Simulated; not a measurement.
Computed with an electronic-structure code on PBE0-D4/def2-TZVP structures; ΔE is electronic, products minus reactants. CCSD(T)/CBS is the MP2 limit (def2-TZVPP, def2-QZVPP) plus CCSD(T) − MP2 in def2-TZVPP, frozen cores. DFT in def2-TZVPP. B3LYP here is the variant with VWN-RPA as its local correlation; programs differ in this. One conformer a species, not always the lowest.

Reaction (redistribution): `CO[Si](C)(O)Cl` + `CC[SiH]` → `CO[SiH](C)O` + `CC[Si]Cl`

```tsv
level	ΔE (kJ/mol)	difference from CCSD(T)/CBS
PBE-D4	-31.2	-6.6
r2SCAN-D4	-27.1	-2.5
PBE	-33.7	-9.1
r2SCAN	-27.8	-3.2
PBE0	-28.2	-3.6
B3LYP	-31.5	-6.9
MP2/def2-TZVPP	-25.2	-0.6
CCSD/def2-TZVPP	-20.8	3.8
MP2/def2-QZVPP	-26.5	-1.9
MP2/CBS(def2)	-27.2	-2.6
CCSD(T)/CBS	-24.6	0
```

Largest T1 diagnostic among the species: 0.012.

In def2-TZVPP, CCSD(T) changes the Hartree–Fock value by −4.2 kJ/mol (the triples alone add −1.8 kJ/mol) and MP2 changes it by −6.8 kJ/mol. From PBE to PBE0 (25 % exact exchange), in def2-TZVPP and without D4, ΔE moves by +5.5 kJ/mol. The D4 term adds +3.9 kJ/mol with B3LYP and +2.2 kJ/mol with PBE0; it sums over pairs of atoms, weighted by their polarisabilities, and B3LYP, whose exchange is more repulsive, gets the larger term.

CCSD(T)/CBS has its own doubt, a few kJ/mol and more with outer-core shells, so smaller differences from it don't rank the levels.

Wall-clock times of runs on species here (9 to 13 atoms): PBE0-D4/def2-TZVPP single point (4 runs), 1.4 to 13 s each on 2 threads, plus one NVIDIA H100 GPU for 2 of the runs; PBE0-D4/def2-TZVP vibrational analysis (2 runs), 47 s to 2.5 min each on 2 threads. The processor was AMD EPYC 7R13 (where recorded). Some hosts and some GPUs were shared, so the times are rough. The program was a development build.
